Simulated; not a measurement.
Species: the fluorine ion F3+. Configuration: [He] 2s2 2p2. All-electron calculation, non-relativistic Kohn-Sham, PBEsol, spin-unpolarised, spherical densities, point nucleus. Program: a radial shooting solver on a logarithmic mesh with Libxc functionals.

Local quantities along the radius. ELF = 1/(1 + alpha^2) is the electron localisation function; alpha = (tau - tau_W)/tau_unif compares the Pauli kinetic energy density with that of the uniform gas.

```
   r/bohr * ELF (the largest magnitude, 1, reaches the edge; | marks zero)
 0.006798 |                                                      *
 0.008303 |                                                      *
  0.01014 |                                                      *
  0.01239 |                                                      *
  0.01513 |                                                      *
  0.01848 |                                                      *
  0.02257 |                                                      *
  0.02757 |                                                      *
  0.03367 |                                                      *
  0.04113 |                                                      *
  0.05023 |                                                      *
  0.06135 |                                                      *
  0.07494 |                                                      *
  0.09153 |                                                      *
   0.1118 |                                                      *
   0.1365 |                                                      *
   0.1668 |                                                    *
   0.2037 |                                             *
   0.2488 |                      *
   0.3039 |      *
   0.3712 |    *
   0.4533 |            *
   0.5537 |                                *
   0.6763 |                                            *
    0.826 |                                               *
    1.009 |                                               *
    1.232 |                                           *
    1.505 |                                 *
    1.838 |               *
    2.245 |  *
    2.743 *
```

On this mesh the ELF has minima near r = 0.33 bohr, which separate the shells, and maxima near 0.91 (0.88).

Run time: the calculation behind this took 0.04 s of wall time on one thread (processor not recorded).
